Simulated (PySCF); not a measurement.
## Spin-rotation constants: SMILES B(c1c(=O)ccccc1)(F)F, C7H5BF2O

Cartesian coordinates in Å; atom numbers follow the order of the lines, from 1:
```xyz
16

O     0.9208   -2.2474   -0.8809
C     0.3850   -1.3180   -0.3098
C    -0.9555   -1.4550    0.2701
C    -1.9441   -0.5413    0.3203
C    -1.9081    0.8072   -0.1379
C    -0.8062    1.5668   -0.3567
C     0.5488    1.1937   -0.1475
C     1.1051   -0.0468   -0.0712
B     2.6404   -0.1636    0.2094
F     3.4306    0.8959    0.1496
F     3.2445   -1.2609    0.5981
H    -1.1659   -2.4637    0.6044
H    -2.9040   -0.8686    0.7025
H    -2.8740    1.2817   -0.2592
H    -0.9611    2.6004   -0.6384
H     1.2361    2.0285   -0.0643
```

The calculation used GIAO B97-2/pcSseg-1 magnetisability, rotational g tensor and spin-rotation constants, non-relativistic, gas phase (PySCF 2.14.0). Geometry: GFN2-xTB.

Question: Give the nuclear spin-rotation constants along the inertial axes (H = +C I·J) beside the isotropic shieldings.

Answer: Rotational constants 1.9250, 0.8475, 0.6243 GHz. A star marks the isotopologue with that one atom substituted, in its own axes.
```tsv
atom	isotope	Caa (kHz)	Cbb (kHz)	Ccc (kHz)	mean (kHz)	σ (ppm)
B9	11B	0.465	0.225	0.132	0.274	78.7
F10	19F	2.961	1.222	0.381	1.522	262.8
F11	19F	3.071	1.310	0.277	1.552	263.3
H12	1H	-0.192	0.073	-0.057	-0.059	24.8
H13	1H	0.086	-0.068	-0.040	-0.008	24.5
H14	1H	0.159	-0.066	-0.065	0.009	24.4
H15	1H	-0.177	0.067	-0.055	-0.055	24.6
H16	1H	-0.061	0.043	-0.067	-0.029	23.9
O1	17O*	-1.073	-0.681	-0.300	-0.685	-352.1
C2	13C*	0.884	0.392	0.174	0.483	-1.8
C3	13C*	0.639	0.369	0.152	0.387	39.9
C4	13C*	0.791	0.294	0.125	0.403	51.3
C5	13C*	0.903	0.315	0.096	0.438	43.0
C6	13C*	0.704	0.368	0.103	0.392	49.4
C7	13C*	0.851	0.383	0.078	0.437	38.5
C8	13C*	0.854	0.328	0.104	0.428	44.6
```
For the geometry as given, no vibrational averaging.

Time and hardware: the PySCF run behind this (16 atoms in its input) needed 46 s of wall time on one thread of Arm Neoverse V1, with a peak memory of 0.92 GiB. The host was shared with other jobs.
